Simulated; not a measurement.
Results of a calculation; reference values are marked as such.
Correlation energies from several functionals, in hartree. Species: C2+ [He] 2s2; Mt4+ [Rn] 5f14 6d5; Hg73+ [He] 2s2 2p3. Code: a radial shooting solver on a logarithmic mesh with Libxc functionals. Model: non-relativistic Kohn-Sham, LDA (Slater exchange, Perdew-Wang correlation), spin-polarised, spherical densities, point nucleus. Every spin shell is full or empty, so the densities are truly spherical. Functionals are evaluated on that one density, not self-consistently.

| functional | C2+ | Mt4+ | Hg73+ |
|---|---|---|---|
| PW92 | -0.27352 | -11.601 | -0.93490 |
| PBE | -0.095702 | -7.0139 | -0.23030 |
| PBEsol | -0.11792 | -7.7932 | -0.28708 |
| LYP | -0.11461 | -5.9030 | -0.29623 |
| PW91 | -0.10847 | -7.5012 | -0.31869 |
| TPSS | -0.097478 | -7.0062 | -0.23646 |
| revTPSS | -0.10251 | -7.0501 | -0.24029 |
| B95 | -0.11615 | -8.8047 | -0.44061 |
| Tao-Mo | -0.074266 | -6.8917 | -0.20455 |

Run times: 3 timed runs behind this took 0.07 to 0.32 s of wall time each, on one thread (processor not recorded).
